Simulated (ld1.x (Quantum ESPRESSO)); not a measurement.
**Scattering properties, TM potential for mendelevium**

```
Element                 : Md
Generator               : ld1.x (Quantum ESPRESSO) 7.5
Type                    : norm-conserving Troullier–Martins (Kleinman–Bylander form)
Functional              : LDA (PZ)
Relativity              : scalar-relativistic
Frozen core             : [Xe] 4f14 5d10 6s2
Valence charge          : 21
Reference configuration : 5f13 6p6 6d0 7s2 7p0
Partial waves           : 6p (bound): rc 1.50 bohr; 6d (bound, empty): rc 3.20 bohr; 5f (bound): rc 1.20 bohr; 7s (bound): rc 2.85 bohr
Local potential         : the s channel
Core correction         : none
```

The phase is arctan(r·u′/u) with u = r·R(r), unwrapped; energies in Ry, scanned from -4 to 5 Ry. A pole is an energy at which the radial function vanishes at the test radius. The pseudo phase is shifted by a multiple of π to meet the all-electron one at the reference energy, and phase errors are pseudo minus all-electron; the curves can meet again beyond the range given. Levels narrower than the energy grid can be missing from the lists of poles.

Task: For each channel, where are the poles, and over which energies does the pseudopotential scatter like the atom?

Result:

```json
{"channel": "s", "radius (bohr)": "3.50", "reference energy (Ry)": "-0.32", "poles, all-electron": "0.79", "poles, pseudo": "0.74, 4.10", "unbroken range about the reference energy with phases within 0.05 rad": "below 1.6", "phase error 1 Ry above the reference energy (rad)": "-0.009"}
{"channel": "p", "radius (bohr)": "3.50", "reference energy (Ry)": "-1.87", "poles, all-electron": "-1.83, 2.15", "poles, pseudo": "-1.83, 2.85", "unbroken range about the reference energy with phases within 0.05 rad": "below -0.3", "phase error 1 Ry above the reference energy (rad)": "+0.011"}
{"channel": "d", "radius (bohr)": "3.50", "reference energy (Ry)": "-0.04", "poles, all-electron": "0.50, 4.26", "poles, pseudo": "0.51, 4.97", "unbroken range about the reference energy with phases within 0.05 rad": "below 1.4", "phase error 1 Ry above the reference energy (rad)": "+0.016"}
{"channel": "f", "radius (bohr)": "3.50", "reference energy (Ry)": "-0.41", "poles, all-electron": "-0.39, 2.73", "poles, pseudo": "-0.39, 3.67", "unbroken range about the reference energy with phases within 0.05 rad": "below 0.5", "phase error 1 Ry above the reference energy (rad)": "+0.062"}
```

Phases in the d channel:

```
E (Ry)  all-electron  pseudo
 -4.00         1.427   1.427
 -3.76         1.422   1.423
 -3.52         1.417   1.417
 -3.28         1.412   1.412
 -3.04         1.405   1.405
 -2.80         1.398   1.398
 -2.56         1.390   1.390
 -2.32         1.380   1.380
 -2.08         1.369   1.369
 -1.84         1.355   1.355
 -1.60         1.337   1.338
 -1.36         1.315   1.316
 -1.12         1.284   1.285
 -0.88         1.239   1.240
 -0.64         1.161   1.162
 -0.40         0.990   0.992
 -0.16         0.375   0.377
  0.08        -1.032  -1.030
  0.32        -1.452  -1.448
  0.56        -1.600  -1.593
  0.80        -1.689  -1.678
  1.04        -1.768  -1.749
  1.28        -1.858  -1.824
  1.52        -1.994  -1.923
  1.76        -2.263  -2.086
  2.00        -2.927  -2.418
  2.24        -3.832  -3.143
  2.48        -4.249  -3.893
  2.72        -4.426  -4.241
  2.96        -4.521  -4.404
  3.20        -4.581  -4.495
  3.44        -4.623  -4.554
  3.68        -4.655  -4.596
  3.92        -4.681  -4.627
  4.16        -4.704  -4.652
  4.40        -4.724  -4.673
  4.64        -4.744  -4.691
  4.88        -4.763  -4.707
```

Time and hardware: the calculation behind this took 3.1 s (wall time) on one thread (processor not recorded).
